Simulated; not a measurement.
Program: an electronic-structure code.

Input file:

```yaml
crystal:
  periodic: [false, false, false]
  atoms:
    - { symbol: C, position_ang: [-1.359972, 0.936006, -0.750941] }
    - { symbol: S, position_ang: [-0.743096, -0.789058, -0.782505] }
    - { symbol: Si, position_ang: [1.009077, -0.427295, 0.425019] }
    - { symbol: O, position_ang: [1.958832, -1.851086, 0.62252] }
    - { symbol: F, position_ang: [0.53322, 0.146506, 1.904994] }
    - { symbol: H, position_ang: [-2.305981, 0.973891, -1.322284] }
    - { symbol: H, position_ang: [-0.656036, 1.65211, -1.221855] }
    - { symbol: H, position_ang: [-1.574996, 1.294608, 0.276047] }
    - { symbol: H, position_ang: [1.924414, 0.54472, -0.182063] }
    - { symbol: H, position_ang: [1.297639, -2.5314, 1.034068] }
basis:
  gaussian: { orbitals: STO-3G }
hamiltonian:
  xc: pbe
  dispersion: d4
md:
  timestep: 0.5
  n_steps: 25
  ensemble: nvt_langevin
  temperature: 30000.0
  initial_velocities: maxwell_boltzmann
  seed: 823443
  friction: 0.005
```

Command:

```bash
$ dft run input.yaml --threads 1 --pin off --max-ram 2048MiB --backend cpu --events-out ev --progress --plain --runs-dir out
```

Task: Is this a sound run?

Result: The starting temperature is far beyond what bonds survive. The program accepted the input, but its numbers aren't properties of this system. The calculation hadn't finished when its time ran out.

```
md step     0: t =     0.00 fs  T = 27000.0 K  F+E_penalty+E_count = -24288.97706917 eV  E_kin = 34.900200 eV  (23 SCF iters)
[... lines left out ...]
Error: SIGTERM received: run cancelled behind 249 evaluations of the mean field
```

The PBE-D4/STO-3G dynamics run behind this (10 atoms in its input) was stopped at its time limit after 90 s of wall time on one thread of Arm Neoverse N1, with a peak memory of 0.093 GiB. The host was shared with other jobs. The program was a development build.
